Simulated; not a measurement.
All-electron atom: Se4+ in [Ar] 3d9.5 4s2 5s0.5 (fractional occupations, a model configuration). Method: scalar-relativistic Kohn-Sham, SCAN, spin-unpolarised, spherical densities, finite nucleus; meta-GGA in the generalised Kohn-Sham scheme; Fermi nuclear charge, rms radius 4.14 fm; computed with a radial shooting solver on a logarithmic mesh with Libxc functionals.

Unscreened Slater integrals over Kohn-Sham orbitals (eV).

integral,value
"F0(5s,5s)",7.2899
"F0(5s,4s)",8.9694
"G0(5s,4s)",0.57348
"F0(5s,3d)",9.8227
"G2(5s,3d)",0.36980
"F0(5s,3p)",9.8475
"G1(5s,3p)",0.32151
"F0(4s,4s)",15.831
"F0(4s,3d)",19.945
"G2(4s,3d)",1.9074
"F0(4s,3p)",20.055
"G1(4s,3p)",1.5048
"F0(3d,3d)",40.781
"F2(3d,3d)",19.515
"F4(3d,3d)",12.275
"F0(3d,3p)",41.214
"F2(3d,3p)",19.817
"G1(3d,3p)",23.987
"G3(3d,3p)",14.871
"F0(3p,3p)",42.051
"F2(3p,3p)",21.119

Derived for the open shells (J is the average intra-shell exchange parameter used in DFT+U). 3d: Racah B = F2/49 - 5 F4/441 = 0.2591 eV, C = 35 F4/441 = 0.9742 eV, C/B = 3.76, F4/F2 = 0.629, J = (F2 + F4)/14 = 2.271 eV.

Time and hardware: the calculation behind this took 0.42 s of wall time on one thread (processor not recorded).
